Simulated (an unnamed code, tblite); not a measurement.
Removing and adding an electron: MoO naphthalocyanine (C₄₈H₂₄MoN₈O). Total charge 0; singlet. Geometry: r2SCAN-D4/def2-SVP. The unnamed code, gas phase; energy differences of separate SCF runs; the oxidised species was run as a doublet alone; the reduced species was run as a doublet alone.

```xyz
82

C    -0.503   -5.523    7.123
C    -0.023   -4.418    7.872
C     0.182   -3.199    7.259
C    -0.083   -3.019    5.872
C     0.127   -1.768    5.235
C    -0.157   -1.658    3.888
C    -0.645   -2.767    3.136
C    -0.850   -4.000    3.723
C    -0.576   -4.147    5.108
C    -0.773   -5.388    5.776
C    -0.799   -2.304    1.765
N    -1.089   -3.112    0.760
C    -1.105   -2.758   -0.515
N    -0.950   -1.485   -1.029
C    -0.954   -1.541   -2.408
N    -0.775   -0.535   -3.248
C    -0.440    0.694   -2.894
N    -0.220    1.185   -1.615
C     0.289    2.467   -1.705
N     0.620    3.263   -0.709
C     0.600    2.888    0.562
N     0.262    1.651    1.082
C     0.453    1.672    2.452
N     0.313    0.674    3.313
C    -0.067   -0.539    2.964
N    -0.479   -0.956    1.711
C     0.894    2.998    2.847
C     1.222    3.535    4.078
C     1.646    4.887    4.135
C     1.985    5.506    5.371
C     2.396    6.822    5.419
C     2.489    7.588    4.229
C     2.170    7.024    3.011
C     1.741    5.670    2.918
C     1.410    5.083    1.670
C     0.988    3.767    1.651
C     0.369    2.847   -3.106
C     0.793    4.007   -3.726
C     0.732    4.081   -5.141
C     1.145    5.249   -5.842
C     1.084    5.314   -7.219
C     0.606    4.207   -7.966
C     0.196    3.056   -7.323
C     0.243    2.951   -5.905
C    -0.178    1.771   -5.236
C    -0.117    1.736   -3.857
C    -1.150   -2.920   -2.818
C    -1.250   -3.511   -4.063
C    -1.456   -4.912   -4.135
C    -1.568   -5.583   -5.386
C    -1.766   -6.947   -5.449
C    -1.864   -7.712   -4.258
C    -1.760   -7.099   -3.026
C    -1.555   -5.694   -2.918
C    -1.445   -5.058   -1.655
C    -1.247   -3.690   -1.618
H    -0.663   -6.484    7.620
H     0.188   -4.538    8.939
H     0.553   -2.345    7.835
H     0.503   -0.911    5.801
H    -1.218   -4.846    3.135
H    -1.145   -6.238    5.197
H     1.153    2.933    4.988
H     1.912    4.914    6.288
H     2.653    7.281    6.379
H     2.816    8.631    4.280
H     2.239    7.613    2.091
H     1.484    5.661    0.745
H     1.165    4.852   -3.139
H     1.513    6.102   -5.263
H     1.406    6.220   -7.740
H     0.561    4.271   -9.058
H    -0.174    2.202   -7.898
H    -0.545    0.911   -5.803
H    -1.172   -2.913   -4.975
H    -1.493   -4.991   -6.304
H    -1.851   -7.445   -6.420
H    -2.022   -8.793   -4.321
H    -1.835   -7.688   -2.106
H    -1.517   -5.639   -0.732
Mo   -1.000    0.264    0.095
O    -2.624    0.627    0.206
```

In the def2 sets Mo takes a core potential; there is no spin–orbit coupling. The xTB rows come from tblite. Single mean-field runs in def2-TZVP are fitted with def2-universal-jkfit. HOMO above LUMO, or a gap near zero within one spin, warns that the state may not be the lowest or that an electron is smeared out.

Q: Estimate orbital energies and vertical ionisation energies and electron affinities at: GFN1-xTB; GFN2-xTB; PBE-D4/def2-TZVP; r2SCAN-D4/def2-TZVP; PBE0-D4/def2-TZVP.

A: 
| level | −HOMO (eV) | vertical IE (eV) | −LUMO (eV) | vertical EA (eV) | HOMO–LUMO gap (eV) | IE − EA (eV) | remarks |
| --- | --- | --- | --- | --- | --- | --- | --- |
| GFN1-xTB | 9.58 | 11.05 | 9.40 | 8.11 | 0.17 | 2.94 | – |
| GFN2-xTB | 8.81 | 10.25 | 8.69 | 7.35 | 0.13 | 2.90 | – |
| PBE-D4/def2-TZVP | 3.90 | 5.51 | 3.56 | 2.37 | 0.34 | 3.14 | gap within one spin near zero (+1 doublet), gap within one spin near zero (-1 doublet), restricted SCF unstable in HF (singlet), spin-contaminated (⟨S²⟩ 0.94) (-1 doublet) |
| r2SCAN-D4/def2-TZVP | 3.96 | 5.44 | 3.52 | – | 0.44 | – | gap within one spin near zero (+1 doublet), restricted SCF unstable in HF (singlet) |
| PBE0-D4/def2-TZVP | 4.97 | 5.75 | 3.08 | 2.34 | 1.88 | 3.40 | restricted SCF unstable in HF (singlet) |

Run but left out: r2SCAN-D4/def2-TZVP (charge -1 doublet: ⟨S²⟩ 1.14, where a pure state has 0.75).   Raw xTB energy differences between charge states are shifted by several eV; the methods need an empirical correction for them. Sets without diffuse functions give affinities that are too small.

Wall time of the runs with 82 atoms in the input: r2SCAN-D4/def2-TZVP single point in the unnamed code (2 runs), 22 to 41 s each on one NVIDIA H100 GPU, with 11 threads; PBE-D4/def2-TZVP single point in the unnamed code (3 runs), 24 to 39 s each on one NVIDIA H100 GPU, with 11 threads; PBE0-D4/def2-TZVP single point in the unnamed code (3 runs), 33 to 81 s each on one NVIDIA H100 GPU, with 11 threads. They ran on 11 threads of AMD EPYC 7R13, plus one NVIDIA H100 GPU. Each time covers all that its run computed. The hosts were shared, so the times are rough. The unnamed code was a development build.
